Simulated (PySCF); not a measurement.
## Ionisation energy along the 18-electron series

Calculated with PySCF 2.14 and a two-component X2C-1e Hamiltonian (Gaussian nucleus, no Breit or QED terms), each ion in its own even-tempered basis scaled to its charge; GMP2 freezes 1s2 and drops the highest virtual spinors. Values in eV. NIST values: (m) measured, (s) semi-empirical, (t) theoretical.

| ion | configuration | GHF (spin-free) | GMP2 (spin-free) | GHF (screened spin-orbit) | GMP2 (screened spin-orbit) | NIST |
| --- | --- | --- | --- | --- | --- | --- |
| Fm⁸²⁺ | [Ar] | 12266.3 | 12267.5 | 11861.2 | 11862.4 | 11850 ± 170 (t) |
| No⁸⁴⁺ | [Ar] | 12876.0 | 12877.4 | 12432.0 | 12433.4 | 12420 ± 200 (t) |

Question: Fill in the row of Md⁸³⁺.

Answer: configuration: [Ar]; GHF (spin-free): 12569.0; GMP2 (spin-free): 12570.3; GHF (screened spin-orbit): 12144.8; GMP2 (screened spin-orbit): 12146.1; NIST: 12130 ± 190 (t).
